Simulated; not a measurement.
All-electron atom: Ga II in [Ar] 3d8 4s2 5s2 (not the ground configuration).

Method: scalar-relativistic Kohn-Sham, PBE, spin-polarised, spherical densities, finite nucleus; open shells are filled with parallel spins first; Fermi nuclear charge, rms radius 3.9973 fm; computed with a radial shooting solver on a logarithmic mesh with Libxc functionals.

Energy parts (eV):
| part | energy |
|---|---|
| total | -52821.427 |
| kinetic | 53724.022 |
| electron-nucleus | -126214.521 |
| Hartree | 21682.858 |
| exchange-correlation | -2013.786 |

Orbitals (lengths in bohr, moments of r in powers of bohr; <r^-3> diverges for s and p1/2):
orbital  occ.  eigenvalue (eV)  <r^-3>     <r^2>
1s up       1        -10271.55       -  0.003179
1s down     1        -10271.54       -  0.003179
2s up       1        -1306.581       -   0.05601
2s down     1        -1304.971       -   0.05592
2p up       3        -1142.768   889.5   0.04463
2p down     3        -1141.562   890.9   0.04454
3s up       1        -189.0379       -    0.4742
3s down     1        -186.2507       -    0.4765
3p up       3        -139.2918   123.4    0.5148
3p down     3        -136.5495   122.3    0.5187
3d up       5         -58.1595   13.52    0.6466
3d down     3         -55.4553   13.30    0.6652
4s up       1         -29.6119       -     3.895
4s down     1         -29.0980       -     3.971
5s up       1          -7.9688       -     23.24
5s down     1          -7.8907       -     23.58

The highest occupied level is 5s down at -7.891 eV. The electron density at the nucleus is 2.86e+04 e/bohr^3 (large components only).

The run behind this needed 0.24 s of wall time on one thread (processor not recorded).
